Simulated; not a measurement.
All-electron atom: Ra4+ in [Xe] 4f14 5d10 6s1 6p5 (not the ground configuration).

Method: scalar-relativistic Kohn-Sham, BLYP, spin-polarised, spherical densities, point nucleus; open shells are filled with parallel spins first (spin-orbit coupling, left out, can overturn this in heavy ions); computed with a radial shooting solver on a logarithmic mesh with Libxc functionals.

Energy parts (eV):
| part | energy |
|---|---|
| total | -679505.02 |
| kinetic | 786275.12 |
| electron-nucleus | -1706398.80 |
| Hartree | 252488.28 |
| exchange-correlation | -11869.63 |

Orbitals (lengths in bohr, moments of r in powers of bohr; <r^-3> diverges for s and p1/2; r(max) is where P^2 peaks):
| orbital | occ. | eigenvalue (eV) | <r^-3> | r(max) |
|---|---|---|---|---|
| 1s up | 1 | -104293.0 | - | 0.008770 |
| 1s down | 1 | -104292.9 | - | 0.008770 |
| 2s up | 1 | -19198.86 | - | 0.05161 |
| 2s down | 1 | -19198.81 | - | 0.05161 |
| 2p up | 3 | -16174.95 | 39450 | 0.04364 |
| 2p down | 3 | -16174.88 | 39450 | 0.04364 |
| 3s up | 1 | -4791.750 | - | 0.1458 |
| 3s down | 1 | -4791.690 | - | 0.1458 |
| 3p up | 3 | -3942.734 | 9404 | 0.1476 |
| 3p down | 3 | -3942.671 | 9404 | 0.1476 |
| 3d up | 5 | -3157.508 | 1085 | 0.1204 |
| 3d down | 5 | -3157.449 | 1085 | 0.1204 |
| 4s up | 1 | -1205.007 | - | 0.3257 |
| 4s down | 1 | -1204.910 | - | 0.3258 |
| 4p up | 3 | -927.3551 | 2410 | 0.3463 |
| 4p down | 3 | -927.2513 | 2410 | 0.3463 |
| 4d up | 5 | -631.5218 | 250.6 | 0.3502 |
| 4d down | 5 | -631.4059 | 250.6 | 0.3502 |
| 4f up | 7 | -311.7563 | 54.34 | 0.3079 |
| 4f down | 7 | -311.6337 | 54.36 | 0.3079 |
| 5s up | 1 | -281.4922 | - | 0.6880 |
| 5s down | 1 | -281.2572 | - | 0.6881 |
| 5p up | 3 | -198.4668 | 529.5 | 0.7646 |
| 5p down | 3 | -198.1997 | 530.1 | 0.7647 |
| 5d up | 5 | -107.7868 | 42.75 | 0.8800 |
| 5d down | 5 | -107.2969 | 43.08 | 0.8790 |
| 6s up | 1 | -71.6206 | - | 1.494 |
| 6s down | 0 | -70.1025 | - | 1.489 |
| 6p up | 3 | -51.2206 | 93.00 | 1.761 |
| 6p down | 2 | -49.7540 | 91.48 | 1.764 |
| 5f up | 0 | -31.1465 | 3.305 | 1.307 |
| 6d up | 0 | -30.1251 | 6.001 | 2.334 |
| 5f down | 0 | -29.9894 | 3.364 | 1.286 |
| 6d down | 0 | -29.2366 | 5.538 | 2.371 |
| 7s up | 0 | -28.1521 | - | 3.179 |
| 7s down | 0 | -27.7797 | - | 3.210 |
| 7p up | 0 | -22.0326 | 25.44 | 3.771 |
| 7p down | 0 | -21.7606 | 25.20 | 3.811 |

The highest occupied level is 6p down at -49.754 eV. The configuration is held as typed, so some empty levels lie below it. Spin moment in Bohr magnetons: 2. The density falls to 0.001 e/bohr^3 at r = 3.60 bohr. Summed over all electrons, <r^2> = 46.39 bohr^2, which gives a Langevin (diamagnetic) susceptibility term of -36.7 x 10^-6 cm^3/mol.

Run time: the calculation behind this took 0.48 s on one thread (processor not recorded).
